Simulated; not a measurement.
The structure below was handed to an optimiser as a first guess. CH6Cl2Si2 (intended: SMILES C[Si]([SiH3])(Cl)Cl), bond C1-H7 stretched by 1.4 A.

```xyz
11

C     -1.5790    -0.5563    -0.0910
Si    -0.3023     0.8046    -0.1175
Si     1.6865    -0.0352     0.4502
Cl    -0.8429     2.2977     1.2466
Cl    -0.1899     1.6209    -2.0419
H     -2.5680    -0.1406    -0.3729
H     -0.9263    -2.3461    -1.7242
H     -1.6363    -0.9891     0.9288
H      2.6921     1.0372     0.4292
H      2.0624    -1.0843    -0.5088
H      1.6036    -0.6088     1.8014
```
Charge 0, spin multiplicity 1.

Method: B3LYP (VWN5)/def2-TZVP, restricted.

After 16 energy evaluations the energy has fallen by 5.19 eV and the intended bonds are there. Against the start: Newly counted as bonds: C1–H7 (2.51 → 1.09 Å). The end point (Cs): minimum.

Final geometry:
```xyz
11

C     -1.6144    -0.6944    -0.2650
Si    -0.3165     0.6419    -0.1915
Si     1.8350    -0.0538     0.4522
Cl    -0.9511     2.0971     1.1501
Cl    -0.1752     1.5207    -2.0698
H     -2.5741    -0.2745    -0.5722
H     -1.3267    -1.4648    -0.9838
H     -1.7371    -1.1591     0.7158
H      2.7490     1.1112     0.4633
H      2.3341    -1.0699    -0.5067
H      1.7769    -0.6543     1.8076
```

Bonds are judged by distance (1.2 times the sum of covalent radii, 1.32 for bridging hydrogen, 1.5 where pieces are held stiffly; atoms across a flat four-ring of two O, N, S or halogen bridges, and doubly bridged s-block atoms, are not joined).
